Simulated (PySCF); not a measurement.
Species: C3H6FNSi.
Atom-mapped SMILES: `[H]/[N:4]=[CH:3]\[C:2](=[CH2:1])[SiH2:5][F:6]` (hydrogens: H7, H8 on C1; H9 on C3; H10 on N4; H11, H12 on Si5)

Theory: PBE0-D3(BJ)/def2-SVP geometry optimisation, gas phase in PySCF.

(1) What internal coordinates does the optimisation give?

## Answers

(1) 
```tsv
bond	length (bohr)	order
C1=C2	2.541	double
C2–C3	2.794	single
C3=N4	2.400	double
C2–Si5	3.537	single
Si5–F6	3.086	single
C1–H7	2.069	single
C1–H8	2.073	single
C3–H9	2.090	single
N4–H10	1.940	single
Si5–H11, Si5–H12	2.813	single
```

Bonds in one row agree within 0.02 bohr and their mean is given. Orders are formal, as drawn. A selection of angles:
```tsv
angle	degrees
C2–C1–H7	122.3
C2–C1–H8	121.3
H7–C1–H8	116.4
C1–C2–C3	119.7
C1–C2–Si5	119.2
C3–C2–Si5	121.0
C2–C3–N4	128.0
C2–C3–H9	114.7
N4–C3–H9	117.2
C3–N4–H10	111.4
C2–Si5–F6	108.8
C2–Si5–H11	109.4
C2–Si5–H12	111.7
F6–Si5–H11	109.1
F6–Si5–H12	106.5
H11–Si5–H12	111.3
```

Torsions: C1–C2–C3–N4 -170° (antiperiplanar); C1–C2–Si5–F6 136° (anticlinal); H10–N4–C3–C2 1° (synperiplanar). The mirror-image conformer, all signs reversed, is as good.

The 2 C–C bonds span 1.345 Å (C1=C2, drawn double) to 1.479 Å (C2–C3, drawn single), a spread of 0.134 Å. H10 on N4 lies 2.32 Å from F6, 5 bonds away (angle at H 143°; Bondi radii sum to 2.67 Å). Si5 (fluorine-bound silicon) is tetrahedral (angles from 106.5° to 111.7°). Of the pairs four or more bonds apart, those above aside, Si5···H10 is among the closest relative to their van der Waals radii: 2.75 Å, 83 % of the sum of Bondi's values.

Point group: C1 (no symmetry element, even within 0.4 Å). No frequency check. One conformer, not necessarily the lowest.

Timing: the PBE0-D3(BJ)/def2-SVP geometry optimisation behind this (12 atoms in its input) took 78 s on one thread of Arm Neoverse V1, with a peak memory of 0.48 GiB. The host was shared with other jobs, which can slow a run.
